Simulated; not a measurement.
Reactions of C3H5FO, SMILES `FCC1CO1`.

Isolated molecules relaxed with PBE0-D4/def2-TZVP; ΔE leaves out vibrations. CCSD(T)/CBS is the MP2 limit (def2-TZVPP, def2-QZVPP) plus CCSD(T) − MP2 in def2-TZVPP, frozen cores. This one scheme is used for every species. Functionals use def2-TZVPP. For Br outer-core shells are correlated without core-valence functions, which leaves a few kJ/mol of doubt a bond. Scalar relativity is left out up to krypton. Each species was taken in one conformer, which may not be the lowest.

| reaction | PBE0-D4 (kcal/mol) | CCSD(T)/CBS(def2) (kcal/mol) |
| --- | --- | --- |
| `FCC1CO1` + `O=CO` → `O=COCC1CO1` + H–F | -1.5 | -3.6 |
| `FCC1CO1` + HCl → `ClCC1CO1` + H–F | -5.8 | -7.2 |
| `FCC1CO1` + HBr → `FCBr` + `C1CO1` | 7.9 | 8.8 |
| `FCC1CO1` + CH₃OH → `OCC1CO1` + `CF` | -2.1 | -2.2 |

Largest T1 diagnostic: 0.016, for `O=CO`.

Wall times of runs on species here: PBE0-D4/def2-TZVP vibrational analysis (11 runs), 1.2 s to 4.1 min each. They ran on 2 to 4 threads of various AMD EPYC, Arm Neoverse and Intel Xeon processors (where recorded). Some shared hosts; development build.
